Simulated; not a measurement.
Results of a calculation; reference values are marked as such.
Bk I, configuration [Rn] 5f7 7s2 7p2 (not the ground configuration). Level of theory: Dirac Kohn-Sham, PBE, spin-unpolarised, spherical densities, point nucleus; open shells fill j = l - 1/2 first (a radial shooting solver on a logarithmic mesh with Libxc functionals).

Unscreened Slater integrals over Kohn-Sham orbitals (cm^-1). Large and small components are both included. Empty in this configuration: 7p3/2.

integral,value
"F0(7p1/2,7p1/2)",46672
"F0(7p1/2,7s1/2)",51421
"G1(7p1/2,7s1/2)",32908
"F0(7p1/2,5f7/2)",60168
"G4(7p1/2,5f7/2)",2258.6
"F0(7p1/2,5f5/2)",60262
"G2(7p1/2,5f5/2)",2411.1
"F0(7p1/2,7p3/2)",42337
"G2(7p1/2,7p3/2)",21392
"F0(7s1/2,7s1/2)",58546
"F0(7s1/2,5f7/2)",74093
"G3(7s1/2,5f7/2)",4135.2
"F0(7s1/2,5f5/2)",74256
"G3(7s1/2,5f5/2)",3930.0
"F0(7s1/2,7p3/2)",45512
"G1(7s1/2,7p3/2)",22279
"F0(5f7/2,5f7/2)",173800
"F2(5f7/2,5f7/2)",86457
"F4(5f7/2,5f7/2)",56468
"F6(5f7/2,5f7/2)",41462
"F0(5f7/2,5f5/2)",175980
"F2(5f7/2,5f5/2)",87584
"F4(5f7/2,5f5/2)",57232
"G2(5f7/2,5f5/2)",87457
"G4(5f7/2,5f5/2)",57165
"G6(5f7/2,5f5/2)",41988
"F0(5f7/2,7p3/2)",51134
"F2(5f7/2,7p3/2)",7245.6
"G2(5f7/2,7p3/2)",1744.7
"G4(5f7/2,7p3/2)",1563.1
"F0(5f5/2,5f5/2)",178230
"F2(5f5/2,5f5/2)",88814
"F4(5f5/2,5f5/2)",58083
"F0(5f5/2,7p3/2)",51199
"F2(5f5/2,7p3/2)",7038.9
"G2(5f5/2,7p3/2)",1687.1
"G4(5f5/2,7p3/2)",1511.1
"F0(7p3/2,7p3/2)",39201
"F2(7p3/2,7p3/2)",21164

Time and hardware: the calculation behind this needed 0.21 s on one thread (processor not recorded).
